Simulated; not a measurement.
Input (B3LYP-D3(BJ)/def2-TZVP):

Input:
```yaml
crystal:
  periodic: [false, false, false]
  atoms:
    - {symbol: Zr, position_ang: [0.03748474, 0.48716057, 0.17121586]}
    - {symbol: F, position_ang: [1.67924624, -0.27204271, -0.13897421]}
    - {symbol: F, position_ang: [-0.81322165, -0.57507545, 1.40251077]}
    - {symbol: F, position_ang: [-0.91235915, 0.35037482, -1.39314480]}
basis:
  gaussian:
    orbitals: def2-TZVP
hamiltonian:
  xc: b3lyp
  dispersion: d3bj
total_charge: 1
relax: {f_tol: 0.002, max_steps: 150}
```

Output:

```
Functional definition: B3LYP
integrals: 0.04 GiB planned
823 factors; their error is unknown
mean field: 0.41 GiB planned
mean field evaluation 1: about -9410.6547 eV, gradient 1.2e2 eV
mean field evaluation 2: about -9066.5698 eV, gradient 4.4e2 eV
mean field evaluation 4: about -9432.8722 eV, gradient 1.1e1 eV
mean field evaluation 8: about -9433.1281 eV, gradient 1.2e-1 eV
mean field evaluation 16: about -9433.1764 eV, gradient 4.2e-4 eV
mean field -9433.17643408 eV, -346.6628399160 hartree, gradient 4.4e-5 eV, S^2 0.000000; 0 other end points of the search recorded, 0 dependent functions left out
the calculation of the forces begins
reference -9433.17668940 eV, -346.6628492988 hartree; 19, 19 occupied and 114, 114 virtual orbitals, 823 factors
relax step   1: F+E_penalty+E_count = -9433.26821466 eV  Δ(F+E_penalty+E_count) = +0.000e0 eV  max|allowed force component| = 4.037e-1 eV/Å  Δτ_max = 0.0000 Å  (29 SCF iters, accepted)
these checks for a lower state are left out or cut short: starts, cluster_reference, orbital_swaps, neighbouring_geometries, increment
integrals: 0.04 GiB planned
823 factors; their error is unknown
mean field: 0.41 GiB planned
mean field -9433.19601314 eV, -346.6635594329 hartree, gradient 1.6e-5 eV, S^2 0.000000; 0 other end points of the search recorded, 0 dependent functions left out
the calculation of the forces begins
reference -9433.19626999 eV, -346.6635688720 hartree; 19, 19 occupied and 114, 114 virtual orbitals, 823 factors
relax step   2: F+E_penalty+E_count = -9433.28711174 eV  Δ(F+E_penalty+E_count) = -1.890e-2 eV  max|allowed force component| = 8.041e-2 eV/Å  Δτ_max = 0.0378 Å  (31 SCF iters, accepted)
these checks for a lower state are left out or cut short: starts, cluster_reference, orbital_swaps, neighbouring_geometries, increment
integrals: 0.04 GiB planned
823 factors; their error is unknown
mean field: 0.41 GiB planned
mean field evaluation 32: about -9433.1989 eV, gradient 8.4e-6 eV
mean field -9433.19889414 eV, -346.6636653080 hartree, gradient 8.4e-6 eV, S^2 0.000000; 0 other end points of the search recorded, 0 dependent functions left out
the calculation of the forces begins
reference -9433.19915123 eV, -346.6636747558 hartree; 19, 19 occupied and 114, 114 virtual orbitals, 823 factors
relax step   3: F+E_penalty+E_count = -9433.28960952 eV  Δ(F+E_penalty+E_count) = -2.498e-3 eV  max|allowed force component| = 1.837e-2 eV/Å  Δτ_max = 0.0340 Å  (31 SCF iters, accepted)
these checks for a lower state are left out or cut short: starts, cluster_reference, orbital_swaps, neighbouring_geometries, increment
integrals: 0.04 GiB planned
823 factors; their error is unknown
mean field: 0.41 GiB planned
mean field -9433.19890024 eV, -346.6636655319 hartree, gradient 1.0e-5 eV, S^2 0.000000; 0 other end points of the search recorded, 0 dependent functions left out
the calculation of the forces begins
reference -9433.19915733 eV, -346.6636749799 hartree; 19, 19 occupied and 114, 114 virtual orbitals, 823 factors
relax step   4: F+E_penalty+E_count = -9433.28965304 eV  Δ(F+E_penalty+E_count) = -4.352e-5 eV  max|allowed force component| = 6.402e-4 eV/Å  Δτ_max = 0.0039 Å  (30 SCF iters, accepted)
integrals: 0.04 GiB planned
823 factors; their error is unknown
mean field: 0.41 GiB planned
mean field -9433.19890024 eV, -346.6636655319 hartree, gradient 1.3e-5 eV, S^2 0.000000; 1 other end points of the search recorded, 0 dependent functions left out
the calculation of the forces begins
reference -9433.19915733 eV, -346.6636749799 hartree; 19, 19 occupied and 114, 114 virtual orbitals, 823 factors
Total energy: -9433.28991014 eV, -346.6670100839 hartree
Atom 0 at     0.032394     0.422818     0.149945 Å, force     0.000007    -0.000031    -0.000013 eV/Å
Atom 1 at     1.728592    -0.253618    -0.134366 Å, force    -0.000640     0.000051     0.000046 eV/Å
Atom 2 at    -0.833792    -0.565027     1.449700 Å, force     0.000303     0.000155    -0.000519 eV/Å
Atom 3 at    -0.936043     0.386244    -1.423671 Å, force     0.000330    -0.000175     0.000485 eV/Å
Dipole moment:     0.077254     0.949351     0.311549 e Å
```
